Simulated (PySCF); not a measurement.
# Worked example for 1-phenylaziridine: proton affinity at atom C1

Structure: `c1ccc(N2CC2)cc1` (C8H9N). Optimised structure (Å), atoms numbered from 1:
```
C    -2.6738    0.1948   -0.1367
C    -1.9431    1.1063    0.6256
C    -0.5806    0.9202    0.8400
C     0.0756   -0.1908    0.2911
N     1.4277   -0.4140    0.5536
C     2.4367    0.5804    0.3244
C     2.3867   -0.6715   -0.4824
C    -0.6600   -1.1054   -0.4763
C    -2.0221   -0.9100   -0.6846
H    -3.7425    0.3448   -0.3032
H    -2.4398    1.9776    1.0599
H    -0.0115    1.6322    1.4422
H     3.1860    0.7071    1.1131
H     2.1334    1.5068   -0.1804
H     3.0986   -1.4831   -0.2983
H     2.0507   -0.5762   -1.5231
H    -0.1529   -1.9748   -0.9012
H    -2.5811   -1.6320   -1.2852
```

Computed at ωB97X-D3(BJ)/def2-TZVP // PBE0-D3(BJ)/def2-SVP with PySCF (density fitting, grid level 2). ωB97X-D3(BJ) is ωB97X-V with D3(BJ) in place of VV10. Zero-point and thermal terms (298.15 K, 1 bar) come from unscaled GFN2-xTB harmonic frequencies, with soft modes damped to free rotors in the entropy. These were taken at the GFN2-xTB minima.

Step: `C1=CC(=[N+]2CC2)C=CC1` → `c1ccc(N2CC2)cc1` + H⁺.

```
              species  charge  multiplicity       E / Eh
C1=CC(=[N+]2CC2)C=CC1       1             1  -365.625096
      c1ccc(N2CC2)cc1       0             1  -365.277398
```

Thermal terms, products less reactant: Δ(H − E) = -21.92 kJ/mol, Δ(G − E) = -52.39 kJ/mol (the bare proton has no electronic energy, H = 5/2 RT). 1 Eh = 2625.50 kJ/mol.

Problem. What are ΔE, ΔH and ΔG of this step?

Solution. ΔE = 0.347698 Eh = 912.88 kJ/mol; ΔH = 891.0 kJ/mol; ΔG = 860.5 kJ/mol, all in the gas phase at 298.15 K and 1 bar. The digits show the arithmetic; the method itself can be off by 10 kJ/mol or more.

Caveats: N5 is not listed: the run failed or kept an imaginary mode, or the ion rearranged or equalled another; a site not listed may be the best one.

Time and hardware: 3 timed runs behind this (inputs of 18 to 19 atoms) took 26 s to 7.6 min of wall time each, on one thread of Intel Xeon 6975P-C. The hosts were shared, so the times are rough.
